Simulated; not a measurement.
The bromine ion Br3+, 32 electrons, occupied as [Ar] 3d10 4s2 4p2. Calculated with a radial shooting solver on a logarithmic mesh with Libxc functionals: scalar-relativistic Kohn-Sham, BLYP, spin-polarised, spherical densities, point nucleus; open shells are filled with parallel spins first.

Normalised radial functions P(r) = r R(r), r in bohr:

| r | 3d down | 4p down |
|---|---|---|
| 0.00414 | 0.0001 | 0.0030 |
| 0.006127 | 0.0002 | 0.0061 |
| 0.00914 | 0.0005 | 0.0125 |
| 0.01353 | 0.0016 | 0.0247 |
| 0.02018 | 0.0048 | 0.0480 |
| 0.02986 | 0.0137 | 0.0873 |
| 0.0442 | 0.0378 | 0.1460 |
| 0.06593 | 0.0991 | 0.2158 |
| 0.09758 | 0.2325 | 0.2526 |
| 0.1456 | 0.4873 | 0.1793 |
| 0.2154 | 0.8495 | -0.0526 |
| 0.3214 | 1.1995 | -0.3401 |
| 0.4756 | 1.2868 | -0.3746 |
| 0.7039 | 1.0120 | 0.0148 |
| 1.05 | 0.5450 | 0.5914 |
| 1.554 | 0.1847 | 0.8396 |
| 2.318 | 0.0308 | 0.5864 |
| 3.431 | 0.0020 | 0.2037 |
| 5.119 | 0.0000 | 0.0255 |

3d down: eigenvalue -104.61 eV, 0 radial nodes, <r> = 0.587 bohr, 90 % of the charge inside 0.965 bohr. 4p down (empty): eigenvalue -38.566 eV, 2 radial nodes at r = 0.200, 0.697 bohr, <r> = 1.78 bohr, 90 % of the charge inside 2.64 bohr.

Time and hardware: the run behind this took 0.23 s of wall time on one thread of Arm Neoverse N1. The host was shared with other jobs, which can slow a run.
